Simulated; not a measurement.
`CC(F)C=[Se]` + `OCF` → `CC(F)OCF` + `C=[Se]`  (substitution at a C–C bond)

Isolated molecules relaxed with PBE0-D4/def2-TZVP; ΔE leaves out vibrations. CCSD(T)/CBS adds triple-zeta CCSD(T) − MP2 to the extrapolated MP2 energy (def2 sets, frozen cores). Functionals use def2-TZVPP. For Se outer-core shells are correlated without core-valence functions, which leaves a few kJ/mol of doubt a bond. Scalar relativity is left out up to krypton. One conformer a species, not always the lowest.

`CC(F)C=[Se]`:

```xyz
10

C     0.995   -0.656    0.029
C    -0.264    0.033    0.525
F     0.077    0.965    1.471
C    -1.035    0.630   -0.598
Se   -1.391    2.320   -0.853
H     1.514   -1.115    0.871
H     0.750   -1.433   -0.698
H     1.654    0.074   -0.444
H    -0.918   -0.705    1.015
H    -1.383   -0.112   -1.318
```

`OCF`:

```xyz
6

O     0.561    0.682   -0.625
C    -0.198   -0.007    0.283
F     0.505   -1.071    0.813
H     0.673    0.147   -1.416
H    -1.110   -0.430   -0.155
H    -0.431    0.678    1.100
```

`CC(F)OCF`:

Cartesian coordinates in Å:
```
C 0.203 -0.798 1.588
C -0.307 0.053 0.467
F -0.480 1.353 0.913
O 0.630 0.054 -0.559
C 0.193 0.604 -1.744
F -0.659 -0.263 -2.392
H 1.178 -0.430 1.909
H 0.303 -1.831 1.252
H -0.492 -0.760 2.428
H -1.286 -0.270 0.095
H 1.071 0.750 -2.373
H -0.354 1.538 -1.584
```

`C=[Se]`:

Z-matrix (Å, degrees):
```
C
Se 1 1.741
H 1 1.087 2 121.8
H 1 1.087 2 121.8 3 -180.0
```

```tsv
level	ΔE (kJ/mol)
PBE0-D4	17.2
ωB97M-V	10.1
r2SCAN	13.7
PBE0	15.5
HF/def2-TZVPP	-1.0
MP2/def2-TZVPP	18.4
CCSD/def2-TZVPP	8.1
MP2/def2-QZVPP	20.7
```

(1) What does CCSD(T)/CBS give? (Estimate.)

Largest T1 diagnostic among the species: 0.015.

## Answers

(1) The calculation gave: +12.9 kJ/mol. The listed levels differ from it by 4.3, -2.8, 0.8, 2.6, -13.9, 5.5, -4.8, 7.8 kJ/mol.

The D4 term adds +3.4 kJ/mol with B3LYP and +1.7 kJ/mol with PBE0; it sums over pairs of atoms, weighted by their polarisabilities, and B3LYP, whose exchange is more repulsive, gets the larger term. In def2-TZVPP, CCSD(T) changes the Hartree–Fock value by +10.0 kJ/mol (the triples alone add +0.9 kJ/mol) and MP2 changes it by +19.4 kJ/mol.

B3LYP here is the variant with VWN-RPA as its local correlation; programs differ in this.

CCSD(T)/CBS has its own doubt, a few kJ/mol and more with outer-core shells, so smaller differences from it don't rank the levels.

Wall times of runs on species here (4 to 12 atoms): PBE0-D4/def2-TZVPP single point (4 runs), 0.55 to 2.6 s each on 2 to 4 threads; B97M-V/def2-TZVPP single point (3 runs), 2 to 7 s each on 2 to 4 threads; PBE0-D4/def2-TZVP relaxation (4 runs), 2.4 to 23 s each on 2 to 4 threads; MP2/def2-QZVPP single point (3 runs), 4.3 to 22 s each on 2 to 4 threads; CCSD(T)/def2-QZVPP single point, 33 s on 4 threads; CCSD(T)/def2-TZVPP single point (4 runs), 3 s to 3.1 min each on 2 to 4 threads. They ran on Arm Neoverse V1 or Arm Neoverse V2 (where recorded). Some hosts were shared with other jobs. The program was a development build.
